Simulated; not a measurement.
The numbers below are computed, except where a source is named.
Ac2+, configuration [Rn] 7s1.

Code: a radial shooting solver on a logarithmic mesh with Libxc functionals. Model: Dirac Kohn-Sham, BLYP, spin-unpolarised, spherical densities, finite nucleus; Fermi nuclear charge, rms radius 5.6697 fm.

Energy parts (eV):
part                       energy
total                  -701348.38
kinetic                 843664.81
electron-nucleus      -1795079.81
Hartree                 262344.54
exchange-correlation    -12277.92

Orbitals (lengths in bohr, moments of r in powers of bohr; r(max) is where P^2 peaks; r(90%) holds 90 % of the orbital's charge):
orbital,occ.,eigenvalue (eV),r(90%),r(max),small-component weight
1s1/2,2,-106779.9,0.0265,0.008617,1.18e-01
2s1/2,2,-19704.88,0.0938,0.05105,2.76e-02
2p1/2,2,-18996.92,0.0815,0.03671,2.78e-02
2p3/2,4,-15746.63,0.0945,0.04526,2.38e-02
3s1/2,2,-4923.025,0.228,0.1439,9.42e-03
3p1/2,2,-4597.895,0.220,0.1334,9.38e-03
3p3/2,4,-3855.786,0.244,0.1504,8.22e-03
3d3/2,4,-3328.462,0.219,0.1160,8.11e-03
3d5/2,6,-3175.321,0.226,0.1206,7.81e-03
4s1/2,2,-1232.979,0.484,0.3210,3.37e-03
4p1/2,2,-1087.381,0.488,0.3172,3.27e-03
4p3/2,4,-897.2596,0.538,0.3507,2.82e-03
4d3/2,4,-661.8843,0.551,0.3392,2.61e-03
4d5/2,6,-626.6343,0.566,0.3491,2.50e-03
4f5/2,6,-318.1623,0.587,0.2999,2.16e-03
4f7/2,8,-309.2849,0.595,0.3042,2.11e-03
5s1/2,2,-275.1162,1.01,0.6751,1.04e-03
5p1/2,2,-220.1939,1.07,0.6975,9.46e-04
5p3/2,4,-177.4820,1.18,0.7698,7.97e-04
5d3/2,4,-97.1817,1.38,0.8439,6.11e-04
5d5/2,6,-91.0010,1.43,0.8686,5.79e-04
6s1/2,2,-54.0303,2.27,1.463,2.45e-04
6p1/2,2,-38.6615,2.57,1.607,1.94e-04
6p3/2,4,-31.7398,2.89,1.798,1.54e-04
7s1/2,1,-14.6624,5.25,3.411,4.96e-05

The highest occupied level is 7s1/2 at -14.662 eV. The electron density at the nucleus is 4.848e+06 e/bohr^3. Summed over all electrons, <r^2> = 68.03 bohr^2, which gives a Langevin (diamagnetic) susceptibility term of -53.9 x 10^-6 cm^3/mol. The density falls to 0.001 e/bohr^3 at r = 4.54 bohr.

Cost: the calculation behind this took 0.17 s (wall time) on one thread (processor not recorded).
